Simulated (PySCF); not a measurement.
Computed data (PySCF 2.14): GFN2-xTB structure, shielding tensors at PBE0/pcSseg-1 (GIAO). Single conformer, non-relativistic Hamiltonian, no solvent, equivalent nuclei averaged.

Referencing at the same level of theory: 1H (σ = 31.72 ppm) and 13C (σ = 186.93 ppm) vs TMS. Shifts are as computed. Against solution values, carbons near 30 ppm lie about +3 ppm off and those near 130 ppm about +5 ppm (rms about the fit 2.1 ppm; single classes can miss by 10 ppm). Of 1328 compounds with measured shifts, 309 miss one by over three times the rms of a fit or turn the order of signals round; such compounds aren't used in these exercises. Signals without a measured value on file couldn't be tested in this way; 1H shifts scatter by 0.2 ppm about their fit, and single ones miss by 0.5 ppm. OH and NH positions are gas-phase values without hydrogen bonding to other molecules.

Problem. Order these molecules by the shift of their most deshielded carbon, lowest δ first.
A. CCc1[nH]ncc1C
B. CO[SiH2]OCC(F)F
C. CC#C[C@H](N)/C=N/C
D. [H]/N=C\c1ccc(C(F)F)o1

Solution. B (120.3 ppm, sp3 CH bonded to 2 F), A (144.5 ppm, substituted aromatic carbon next to a ring nitrogen), D (159.0 ppm, C=N carbon), C (170.3 ppm, C=N carbon).

Problem. Order these molecules by the shift of their most shielded carbon-bound hydrogen, lowest δ first.
A. [H]/N=C\c1ccc(C(F)F)o1
B. CC#C[C@H](N)/C=N/C
C. CO[SiH2]OCC(F)F
D. CCc1[nH]ncc1C

Solution. D (1.15 ppm, hydrogen on a methyl carbon), B (2.01 ppm, hydrogen on a propargylic methyl carbon), C (3.78 ppm, hydrogen on a methyl carbon bonded to O), A (6.88 ppm, hydrogen on an aromatic CH).

Problem. How many 13C and 1H signals does each give (equivalence by symmetry and fast rotation, but not about amide C–N or C=N bonds)? `[H]/N=C\c1ccc(C(F)F)o1`, `CC#C[C@H](N)/C=N/C`, `CCc1[nH]ncc1C`, `CO[SiH2]OCC(F)F`

Solution. [H]/N=C\c1ccc(C(F)F)o1: 6 C, 5 H; CC#C[C@H](N)/C=N/C: 6 C, 5 H; CCc1[nH]ncc1C: 6 C, 5 H; CO[SiH2]OCC(F)F: 3 C, 4 H.

Cost: 4 timed runs behind this (PBE0/pcSseg-1 NMR shielding; inputs of 15 to 18 atoms) needed 23 to 66 s of wall time each, on one thread of various Arm Neoverse and Intel Xeon processors. The hosts were shared with other jobs.
